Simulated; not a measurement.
`F[SiH2][SiH](Cl)Cl` + `C#N` → `N#C[SiH](Cl)[SiH2]F` + HCl at 298.15 K and 1 bar (formal exchange of groups at the Si–Cl bond).

Computed with an electronic-structure code on PBE0-D4/def2-TZVP structures; ΔE is electronic, products minus reactants. CBS: MP2 limit from def2 TZ/QZ plus the TZ coupled-cluster correction, frozen cores. This one scheme is used for every species. One conformer a species, not always the lowest.

```
              species  CCSD(T)/CBS energy (Eh)  H − E (kJ/mol)  S (J/(mol·K))
 `F[SiH2][SiH](Cl)Cl`              -1599.46845           108.2          378.4
                `C#N`                -93.32098            52.4          201.2
`N#C[SiH](Cl)[SiH2]F`              -1232.38364           128.4          393.6
                  HCl               -460.38127            26.6          186.8
```

H − E and S are ideal-gas, rigid-rotor, harmonic terms from PBE0-D4/def2-TZVP, for one conformer and one mirror image of each species. 1 Eh = 2625.50 kJ/mol, R = 8.31446 J/(mol·K).

Task: By hand: ΔE, ΔH, ΔS and ΔG.

Result: ΔE = (-1232.38364) + (-460.38127) − (-1599.46845) − (-93.32098) = 0.02452 Eh = 64.4 kJ/mol. Δ(H − E) = 128.4 + 26.6 − 108.2 − 52.4 = -5.6, so ΔH = 58.8 kJ/mol. ΔS = 393.6 + 186.8 − 378.4 − 201.2 = 0.8 J/(mol·K). ΔG = 58.8 − 298.15 × (0.8)/1000 = 58.6 kJ/mol.

Task: By hand: the equilibrium constant, and the temperature at which ΔG would vanish if ΔH and ΔS stayed fixed.

Result: log₁₀ K = −ΔG/(RT ln 10) = -10.3. ΔG = 0 at ΔH/ΔS = 73500 K, far beyond where these terms or the molecules hold.

The number of gas molecules stays the same, so ΔS is small and ΔH decides. A doubt of 5 kJ/mol in ΔE shifts log₁₀ K by 0.9 here. Other conformers and mirror images would add mixing entropy, several J/(mol·K) or more a flexible species. Modes under 60 cm⁻¹, often nearly free rotors, make the harmonic entropy too high. These are equilibria of isolated gas molecules and say nothing of rates. Largest T1 diagnostic: 0.014 (customary marks: 0.02 for closed shells, 0.045 for open ones).

Wall times of runs on species here (2 to 9 atoms): PBE0-D4/def2-TZVP relaxation (4 runs), 0.65 to 37 s each; PBE0-D4/def2-TZVP vibrational analysis (4 runs), 1.5 s to 2.9 min each. They ran on 2 to 4 threads of Intel Xeon at 2.6 GHz (where recorded). Some hosts were shared with other jobs. The program was a development build.
